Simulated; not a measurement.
Consider the ligand exchange at the Si–C bond: `O=CO[SiH2]CO` + H–F → `O=CO[SiH2]F` + CH₃OH.

Isolated molecules relaxed with PBE0-D4/def2-TZVP; ΔE leaves out vibrations. CCSD(T)/CBS is the MP2 limit (def2-TZVPP, def2-QZVPP) plus CCSD(T) − MP2 in def2-TZVPP, frozen cores. This one scheme is used for every species. DFT in def2-TZVPP. One conformer a species, not always the lowest.

(1) Is it downhill or uphill in electronic energy at CCSD(T)/CBS, and by how much? (Best estimate.)

(2) What do these levels give: PBE-D4, r2SCAN-D4, r2SCAN, PBE0, HF/CBS(def2), CCSD/CBS(def2)? (An estimate is asked.)

Largest T1 diagnostic among the species: 0.015.

Answers

(1) The program gave: Downhill: ΔE = -152.8 kJ/mol.

(2) Computed: PBE-D4 -141.7, r2SCAN-D4 -157.3, r2SCAN -159.0, PBE0 -150.4, HF/CBS(def2) -184.5, CCSD/CBS(def2) -156.6 kJ/mol.

The D4 term adds +8.8 kJ/mol with B3LYP and +5.0 kJ/mol with PBE0; it sums over pairs of atoms, weighted by their polarisabilities, and B3LYP, whose exchange is more repulsive, gets the larger term. In def2-TZVPP, CCSD(T) changes the Hartree–Fock value by +27.6 kJ/mol (the triples alone add +3.8 kJ/mol) and MP2 changes it by +26.9 kJ/mol. From PBE to PBE0 (25 % exact exchange), in def2-TZVPP and without D4, ΔE moves by −3.1 kJ/mol.

B3LYP here is the variant with VWN-RPA as its local correlation; programs differ in this.

Wall times of runs on species here (2 to 12 atoms): PBE-D4/def2-TZVPP single point (4 runs), 0.2 to 2.8 s each; CCSD(T)/def2-TZVPP single point (4 runs), 0.25 s to 5.6 min each. They ran on 2 to 4 threads of Arm Neoverse V2 (where recorded). Some hosts were shared, and the program was a development build.
